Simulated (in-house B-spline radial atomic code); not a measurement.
Configurations of Po III (Po2+), with energies counted from [Xe] 4f14 5d10 6s2 6p2. Computed with an all-electron radial atomic-structure program (B-spline basis): Dirac-Hartree-Fock, average of configuration, Fermi nucleus of rms radius 5.5628 fm. Energies include first-order Breit, QED and recoil terms.

Occupations are held fixed; configurations that lie above the ionisation limit could autoionise.

| configuration | E - E(ref) (eV) | highest orbital | its <r> (bohr) |
| --- | --- | --- | --- |
| [Xe] 4f14 5d10 6s1 6p3 | 12.536 | 6p3/2 | 2.564 |
| [Xe] 4f14 5d10 6s2 6p1 9d1 | 21.877 | 9d5/2 | 18.34 |
| [Xe] 4f14 5d10 6s1 6p2 9g1 | 36.124 | 9g7/2 | 37.02 |
| [Xe] 4f14 5d9 6s2 6p2 10g1 | 57.292 | 10g7/2 | 46.51 |
| [Xe] 4f13 5d10 6s2 6p2 6d1 | 193.95 | 6d5/2 | 3.778 |
| [Xe] 4f13 5d10 5g1 6s2 6p2 | 202.45 | 5g7/2 | 9.124 |
| [Kr] 4d9 4f14 5s2 5p6 5d10 6s2 6p2 7s1 | 497.07 | 7s1/2 | 4.438 |
| [Kr] 4d9 4f14 5s2 5p6 5d10 6s2 6p2 8f1 | 508.6 | 8f7/2 | 19.51 |

Problem. Order these further configurations by energy, lowest first.
A. [Xe] 4f14 5d9 5g1 6s2 6p2
B. [Xe] 4f14 5d9 6s2 6p2 7s1
C. [Xe] 4f14 5d10 6s2 6p1 6d1
D. [Xe] 4f14 5d10 6s2 6p1 6g1
E. [Xe] 4f14 5d10 6s2 6p1 10s1

Solution. C (12.343 eV), D (21.664 eV), E (21.705 eV), B (44.277 eV), A (53.612 eV).

Problem. How far above the reference does [Xe] 4f14 5d9 6s2 6p2 6g1 lie?

Solution. 55.109 eV; its least bound orbital is 6g7/2 with <r> = 14.59 bohr.

Problem. How far above the reference does [Xe] 4f14 5d10 6s1 6p2 10d1 lie?

Solution. 35.261 eV; its least bound orbital is 10d5/2 with <r> = 24.93 bohr.

Problem. How far above the reference does [Kr] 4d9 4f14 5s2 5p6 5d10 6s2 6p2 10f1 lie?

Solution. 509.75 eV; its least bound orbital is 10f7/2 with <r> = 34.66 bohr.

Time and hardware: 18 timed runs behind this needed 1.6 to 7 s of wall time each (median 2.3 s), on one thread (processor not recorded).
